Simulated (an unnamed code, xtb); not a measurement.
GFN2-xTB against PBE0-D3(BJ) for [Li(OH2)4]+, multiplicity 1. Each level is taken at its own relaxed geometries (xtb for GFN2-xTB; the unnamed code for the rest; where no basis is named, def2-TZVP; DFT functionals carry a dispersion term only where D3 is named).

The structure compared is the lowest at PBE0-D3(BJ) among those that both levels reach and that pass the checks made (modes over 15 cm⁻¹, clear bonding, no singlet with degenerate open orbitals and, where defined, T1 under 0.022 for singlets or 0.03 for open shells and <S²> within 0.1 of the pure value). Its geometry at PBE0-D3(BJ):

```xyz
13

Li     0.0006     0.0003    -0.0007
O      0.0116    -0.0257     1.9414
H      0.5784     0.4665     2.5412
H     -0.5144    -0.6132     2.4907
O      1.8457     0.0142    -0.6068
H      2.2052     0.6009    -1.2777
H      2.5899    -0.4848    -0.2600
O     -0.9337     1.5754    -0.6476
H     -1.2989     1.7347    -1.5219
H     -1.1902     2.3285    -0.1083
O     -0.9233    -1.5644    -0.6867
H     -1.8699    -1.7121    -0.7597
H     -0.5008    -2.3201    -1.1038
```
Charge +1, spin multiplicity 1.

```json
[
 {"quantity": "mean O–H bond (Å)", "GFN2-xTB": "0.960", "PBE0-D3(BJ)": "0.961", "GFN2-xTB − PBE0-D3(BJ)": "-0.001"},
 {"quantity": "mean O–Li bond (Å)", "GFN2-xTB": "1.876", "PBE0-D3(BJ)": "1.942", "GFN2-xTB − PBE0-D3(BJ)": "-0.066"},
 {"quantity": "highest mode (cm⁻¹)", "GFN2-xTB": "3659", "PBE0-D3(BJ)": "3939", "GFN2-xTB − PBE0-D3(BJ)": "-280"},
 {"quantity": "harmonic zero-point energy (kcal/mol)", "GFN2-xTB": "57.51", "PBE0-D3(BJ)": "61.69", "GFN2-xTB − PBE0-D3(BJ)": "-4.18"}
]
```

The ab initio and DFT runs are restricted. Only some starts were tried; other isomers or loose complexes may lie lower. Modes are matched by rank, not by symmetry. 

PBE0-D3(BJ) is itself an approximate functional, so these are differences between two approximations. Differences are taken before rounding.
Bonds are judged by distance (1.2 times the sum of covalent radii, 1.32 for bridging hydrogen, 1.5 where pieces are held stiffly; atoms across a flat four-ring of two O, N, S or halogen bridges, and doubly bridged s-block atoms, are not joined).
